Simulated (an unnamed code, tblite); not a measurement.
Removing and adding an electron: NbCp2Me(CH2) (C₁₂H₁₅Nb). Charge 0, multiplicity 1. Geometry: PBE-D4/def2-SVP. The unnamed code, gas phase; energy differences of separate SCF runs; the oxidised species was run as a doublet alone; the reduced species was run as a doublet alone.

Cartesian coordinates in Å:
```
Nb 0.097 0.005 -0.134
C -2.162 0.590 -0.728
C -2.271 -0.447 0.256
C -1.731 -1.637 -0.299
C -1.280 -1.344 -1.623
C -1.567 0.030 -1.899
H -2.511 1.622 -0.617
H -2.681 -0.337 1.268
H -1.661 -2.606 0.204
H -0.799 -2.053 -2.305
H -1.370 0.560 -2.837
C 2.033 1.070 0.887
C 1.237 0.579 1.969
C -0.001 1.271 1.955
C 0.023 2.199 0.862
C 1.291 2.091 0.215
H 3.037 0.721 0.623
H 1.528 -0.204 2.678
H -0.839 1.109 2.644
H -0.775 2.901 0.592
H 1.628 2.685 -0.640
C 0.914 -1.950 0.694
H 2.002 -1.857 0.882
H 0.787 -2.762 -0.048
H 0.425 -2.266 1.642
C 1.302 -0.004 -1.738
H 2.301 0.474 -1.777
H 1.045 -0.438 -2.725
```

In the def2 sets Nb takes a core potential; there is no spin–orbit coupling. The xTB rows come from tblite. Single mean-field runs in def2-TZVP are fitted with def2-universal-jkfit. HOMO above LUMO, or a gap near zero within one spin, warns that the state may not be the lowest or that an electron is smeared out.

```json
{"level": "GFN1-xTB", "−HOMO (eV)": "10.18", "vertical IE (eV)": "12.63", "−LUMO (eV)": "8.31", "vertical EA (eV)": "6.00", "HOMO–LUMO gap (eV)": "1.86", "IE − EA (eV)": "6.64", "remarks": "–"}
{"level": "GFN2-xTB", "−HOMO (eV)": "8.74", "vertical IE (eV)": "11.51", "−LUMO (eV)": "6.70", "vertical EA (eV)": "4.17", "HOMO–LUMO gap (eV)": "2.04", "IE − EA (eV)": "7.34", "remarks": "–"}
{"level": "PBE-D4/def2-TZVP", "−HOMO (eV)": "4.51", "vertical IE (eV)": "6.90", "−LUMO (eV)": "1.26", "vertical EA (eV)": "-0.75", "HOMO–LUMO gap (eV)": "3.25", "IE − EA (eV)": "7.65", "remarks": "HOMO above zero (-1 doublet), gap within one spin near zero (-1 doublet)"}
{"level": "B97M-V/def2-TZVP", "−HOMO (eV)": "4.56", "vertical IE (eV)": "6.72", "−LUMO (eV)": "1.07", "vertical EA (eV)": "-0.83", "HOMO–LUMO gap (eV)": "3.49", "IE − EA (eV)": "7.55", "remarks": "HOMO above zero (-1 doublet), gap within one spin near zero (-1 doublet), restricted SCF unstable in HF (singlet)"}
{"level": "PBE0-D4/def2-TZVP", "−HOMO (eV)": "5.38", "vertical IE (eV)": "6.77", "−LUMO (eV)": "0.40", "vertical EA (eV)": "-0.85", "HOMO–LUMO gap (eV)": "4.98", "IE − EA (eV)": "7.63", "remarks": "HOMO above zero (-1 doublet), restricted SCF unstable in HF (singlet)"}
```

Relaxing the reduced species (PBE-D4/def2-SVP) changes its energy by -0.36 eV at PBE-D4/def2-TZVP, so the adiabatic electron affinity to this nearest minimum is -0.39 eV. At PBE0-D4/def2-TZVP it is -0.51 eV. The highest occupied level of the relaxed charge -1 doublet lies above zero (up to 1.98 eV). By energy differences, losing it releases 0.39 eV (each at its own geometry, to the charge 0 singlet, at PBE-D4/def2-TZVP).     A HOMO above zero means that the electron is unbound at that level or that self-interaction error raises the level; the energy of removing that electron tells which. Raw xTB energy differences between charge states are shifted by several eV; the methods need an empirical correction for them. Sets without diffuse functions give affinities that are too small. A negative affinity means that the extra electron isn't bound; its size then hangs on the basis.

Wall time of the runs with 28 atoms in the input: PBE0-D4/def2-TZVP single point in the unnamed code (3 runs), 6.5 to 13 s each on one NVIDIA H100 GPU, with 2 threads; PBE-D4/def2-TZVP single point in the unnamed code (4 runs), 8 to 15 s each on one NVIDIA H100 GPU, with 2 threads; B97M-V/def2-TZVP single point in the unnamed code (3 runs), 13 to 30 s each on one NVIDIA H100 GPU, with 2 threads. They ran on 2 threads of AMD EPYC 7R13, plus one NVIDIA H100 GPU. Each time covers all that its run computed. The hosts and some GPUs were shared, and the unnamed code was a development build.
